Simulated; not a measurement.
# Ligand exchange: GeH2(CH3)Br + C3H7I → GeH2(CH3)I + C3H7Br

Gas-phase species: GeH2(CH3)Br, singlet; C3H7I `CC(C)I`, singlet; GeH2(CH3)I, singlet; C3H7Br (2-bromopropane) `CC(C)Br`, singlet. The partners trade Br for I: Ge–Br and C–I bonds give way to Ge–I and C–Br.

Shapes, held fixed at every level: PBE0-D4/def2-TZVP. Programs: an electronic-structure code. The zero-point and thermal change to 298 K, harmonic and unscaled (PBE0-D4/def2-TZVP), is +0.5 kJ/mol.

```tsv
level	kind	ΔH(298 K) (kJ/mol)	less CCSD(T)/def2-TZVPP
HF/def2-TZVPP	Hartree–Fock	+1.1	-4.9
SPW92/def2-TZVPP	LDA	+0.7	-5.3
PBE-D4/def2-TZVPP	GGA	+2.6	-3.4
PBE0-D4/def2-TZVPP	global hybrid	+1.7	-4.3
r2SCAN0-D4/def2-TZVPP	global hybrid	+1.7	-4.3
wB97M-V/def2-TZVPP	range-separated hybrid	+2.7	-3.3
CCSD(T)/def2-SVP	coupled cluster or CI	+2.0	-4.0
CCSD(T)/def2-TZVPP	coupled cluster or CI	+6.0	0.0
```

The highest level, CCSD(T)/def2-TZVPP, gives ΔH(298 K) = +6.0 kJ/mol; the levels span +0.7 to +6.0. The column of differences is taken from that level and isn't an error. No measured value is set beside it here. For atoms past krypton def2 sets carry core potentials with scalar relativity. Relativity is left out for Br, Ge. Outer-core shells of Br, Ge, I are correlated, in sets that cover them unevenly. CCSD(T)/def2-TZVPP lies outside the range of the other correlated levels here, so it shouldn't be taken on trust.

Timing: 32 timed runs behind this (inputs of 8 to 11 atoms) took 0.85 s to 3.1 min of wall time each (median 4 s), on 4 threads of various Arm Neoverse and Intel Xeon processors (where recorded). Of these: PBE-D4/def2-TZVPP single point (4 runs), 1 to 2.6 s each; CCSD(T)/def2-TZVPP single point (4 runs), 22 s to 3.1 min each. Each time covers all that its run computed. Some hosts were shared, so the times are rough. The program was a development build.
